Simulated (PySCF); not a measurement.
Parent: `[BH2:1][N:2]([CH3:3])[CH3:4]`, C2H8BN.

The calculation used PBE0-D3(BJ)/def2-SVP geometry optimisation, gas phase (PySCF 2.14.0). One conformer each, not checked by frequencies here.

```json
{"coordinate of the parent": "B1–N2", "value": "1.391 Å"}
{"coordinate of the parent": "N2–C3", "value": "1.445 Å"}
{"coordinate of the parent": "N2–C4", "value": "1.444 Å"}
{"coordinate of the parent": "B1–N2–C3", "value": "123.2°"}
{"coordinate of the parent": "B1–N2–C4", "value": "123.2°"}
{"coordinate of the parent": "C3–N2–C4", "value": "113.6°"}
```

**Question.** How does the shared frame change in `[CH3:1][O:2][CH2:3][BH:4][N:5]([CH3:6])[CH3:7]` with C1–O2–C3–B4 -179°, O2–C3–B4–N5 0°, C4H12BNO? Atoms pair as B1 = B4, N2 = N5, C3 = C6, C4 = C7 (parent first).

**Answer.** 
| parent | relative | value in the relative | change |
| --- | --- | --- | --- |
| B1–N2 | B4–N5 | 1.394 Å | +0.003 |
| N2–C3 | N5–C6 | 1.445 Å | 0.000 |
| N2–C4 | N5–C7 | 1.448 Å | +0.004 |
| B1–N2–C3 | B4–N5–C6 | 121.6° | -1.6 |
| B1–N2–C4 | B4–N5–C7 | 125.3° | +2.1 |
| C3–N2–C4 | C6–N5–C7 | 113.1° | -0.5 |

Of the parent's bonds, B1–N2 and N2–C4 change most and about equally (+0.003 to +0.004 Å). Bonds of the relative outside the shared frame: C1–O2 1.390, O2–C3 1.403, C3–B4 1.580 Å. Point group C2v → Cs.

**Question.** How does the shared frame change in `[CH3:1][N:2]([CH3:3])[BH:4][c:5]1[cH:6][cH:7][cH:8][s:9]1` with N2–B4–C5–C6 -26°, C6H10BNS? Atoms pair as B1 = B4, N2 = N2, C3 = C3, C4 = C1 (parent first).

**Answer.** 
```json
{"parent": "B1–N2", "relative": "B4–N2", "value in the relative": "1.400 Å", "change": "+0.009"}
{"parent": "N2–C3", "relative": "N2–C3", "value in the relative": "1.443 Å", "change": "-0.002"}
{"parent": "N2–C4", "relative": "N2–C1", "value in the relative": "1.444 Å", "change": "0.000"}
{"parent": "B1–N2–C3", "relative": "B4–N2–C3", "value in the relative": "125.2°", "change": "+2.0"}
{"parent": "B1–N2–C4", "relative": "B4–N2–C1", "value in the relative": "121.5°", "change": "-1.7"}
{"parent": "C3–N2–C4", "relative": "C3–N2–C1", "value in the relative": "113.3°", "change": "-0.3"}
```

Of the parent's bonds, B1–N2 changes most (+0.009 Å). Bonds of the relative outside the shared frame: B4–C5 1.557, C5–C6 1.386, C6–C7 1.418, C7–C8 1.374, C8–S9 1.708, C5–S9 1.734 Å. Point group C2v → C1.

**Question.** How does the shared frame change in `[CH3:1][C:2]#[C:3][BH:4][N:5]([CH3:6])[CH3:7]`, C5H10BN? Atoms pair as B1 = B4, N2 = N5, C3 = C6, C4 = C7 (parent first).

**Answer.** 
```csv
parent,relative,value in the relative,change
B1–N2,B4–N5,1.399 Å,+0.008
N2–C3,N5–C6,1.443 Å,-0.002
N2–C4,N5–C7,1.442 Å,-0.002
B1–N2–C3,B4–N5–C6,123.9°,+0.7
B1–N2–C4,B4–N5–C7,122.3°,-0.9
C3–N2–C4,C6–N5–C7,113.8°,+0.2
```

Of the parent's bonds, B1–N2 changes most (+0.008 Å). Bonds of the relative outside the shared frame: C1–C2 1.452, C2≡C3 1.220, C3–B4 1.529 Å.

Run times: 4 timed runs behind this (PBE0-D3(BJ)/def2-SVP geometry optimisation; inputs of 12 to 19 atoms) needed 18 s to 5.2 min of wall time each, on one thread of various Arm Neoverse and Intel Xeon processors. The hosts were shared with other jobs, which can slow a run.
